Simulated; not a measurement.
The gradient vanishes at this geometry of CHCl.

```xyz
3

C      0.2208     0.0000    -0.5603
H      0.9917     0.0000     0.2407
Cl    -1.2124     0.0000     0.3195
```
Charge 0, spin multiplicity 1.

Question: A frequency calculation with PBE0-D3(BJ)/def2-TZVP, restricted follows. What does it show?

Answer: Minimum. Vibrational wavenumbers (cm⁻¹): 842, 1227, 2924. The finite-difference Hessian keeps the D3 coordination weights fixed. The multiplicity was held at 1; other spin states were not compared, and one may lie lower.
